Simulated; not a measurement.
Question: Species: Ac I. Configuration: [Rn] 7s2 7d1 (not the ground configuration). Calculated with a radial shooting solver on a logarithmic mesh with Libxc functionals: scalar-relativistic Kohn-Sham, r2SCAN, spin-polarised, spherical densities, finite nucleus; open shells are filled with parallel spins first (spin-orbit coupling, left out, can overturn this in heavy ions); meta-GGA in the generalised Kohn-Sham scheme; Fermi nuclear charge, rms radius 5.6697 fm. Some entries of the table are withheld. Estimate them.

orbital  occ.  eigenvalue (hartree)  <1/r> (bohr^-1)
1s down     1             -3936.530            115.7
1s up       1             -3936.530            115.7
2s up       1             -728.1707            27.27
2s down     1             -728.1707            27.27
2p up       3             -611.7220            23.16
2p down     3             -611.7220            23.16
3s up       1             -182.2359            10.09
3s down     1             -182.2359            10.09
3p up       3             -149.4975            8.917
3p down     3             -149.4975            8.917
3d up       5             -119.4979            8.295
3d down     5             -119.4979            8.295
4s up       1             -45.71876            4.379
4s down     1             -45.71874            4.379
4p up       3             -34.96930            3.888
4p down     3             -34.96928            3.888
4d up       5             -23.57448            3.508
4d down     5             -23.57446            3.508
4f up       7             -11.33647            3.152
4f down     7             -11.33644            3.152
5s up       1              -9.97805            1.934
5s down     1              -9.97795            1.934
5p up       3              -6.73971            1.675
5p down     3              -6.73962            1.675
5d up       5              -3.17552            1.372
5d down     5              -3.17546            1.371
6s up       1              -1.69590              (1)
6s down     1              -1.69562              (2)
6p up       3              -0.92460              (3)
6p down     3              -0.92368              (4)
7s down     1              -0.24857           0.3116
7s up       1              -0.24684           0.3117
7d up       1              -0.02554           0.1033

Answer: 
(1) 6s up <1/r> (bohr^-1): 0.8162
(2) 6s down <1/r> (bohr^-1): 0.8164
(3) 6p up <1/r> (bohr^-1): 0.6573
(4) 6p down <1/r> (bohr^-1): 0.6576

Cost: the calculation behind this took 0.24 s of wall time on one thread (processor not recorded).
